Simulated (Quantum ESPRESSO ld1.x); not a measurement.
Species: Tl10+. Configuration: [Xe] 4f14 5d2.75 6p0.25 (fractional occupations, a model configuration). All-electron calculation, non-relativistic Kohn-Sham, LDA (Slater exchange, VWN5 correlation), spin-polarised, spherical densities, point nucleus; open shells are filled with parallel spins first; relativity is left out, which matters for an element this heavy. Program: ld1.x of Quantum ESPRESSO 7.5.

Unscreened Slater integrals over Kohn-Sham orbitals (hartree). They are taken over the spin-up orbitals. Empty in this configuration: 5f, 6d, 7p.

integral,value
"F0(7p,7p)",0.28692
"F2(7p,7p)",0.15492
"F0(7p,6d)",0.32642
"F2(7p,6d)",0.14395
"G1(7p,6d)",0.046179
"G3(7p,6d)",0.045745
"F0(7p,5f)",0.35566
"F2(7p,5f)",0.11267
"G2(7p,5f)",0.027584
"G4(7p,5f)",0.027582
"F0(7p,6p)",0.33774
"F2(7p,6p)",0.13353
"G0(7p,6p)",0.024301
"G2(7p,6p)",0.035372
"F0(6d,6d)",0.41173
"F2(6d,6d)",0.22148
"F4(6d,6d)",0.15426
"F0(6d,5f)",0.47292
"F2(6d,5f)",0.20194
"F4(6d,5f)",0.11909
"G1(6d,5f)",0.093988
"G3(6d,5f)",0.084491
"G5(6d,5f)",0.069030
"F0(6d,6p)",0.43766
"F2(6d,6p)",0.23003
"G1(6d,6p)",0.27124
"G3(6d,6p)",0.17436
"F0(5f,5f)",0.61380
"F2(5f,5f)",0.32518
"F4(5f,5f)",0.21910
"F6(5f,5f)",0.16330
"F0(5f,6p)",0.52169
"F2(5f,6p)",0.24865
"G2(5f,6p)",0.14900
"G4(5f,6p)",0.11770
"F0(6p,6p)",0.47275
"F2(6p,6p)",0.25844

Derived for the open shells (J is the average intra-shell exchange parameter used in DFT+U). 6p: J = F2/5 = 0.05169 hartree.

The run behind this took 0.72 s of wall time on one thread (processor not recorded).
